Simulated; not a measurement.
Harmonic frequencies (cm⁻¹) at PBE0-D4/def2-TZVP from the program: 58, 94, 165, 303, 400, 521, 624, 629, 683, 911, 924, 936, 961, 1101, 1195, 1322, 1395, 1486, 2192, 2217, 2253, 3035, 3140, 3846.

Each molecule was computed in one conformer, which needn't be the lowest.

Question: Which molecule is it?
A. `OCS[SiH3]`
B. `OC([SiH3])S`
C. `OC[SiH2]S`
D. `[SiH3]OCS`

Answer: A.

Wall-clock times of runs on species here: PBE0-D4/def2-TZVP vibrational analysis (4 runs), 94 s to 3.2 min each. They ran on 2 to 4 threads of Arm Neoverse V1 or Intel Xeon Platinum 8581C (where recorded). Some shared hosts; development build.
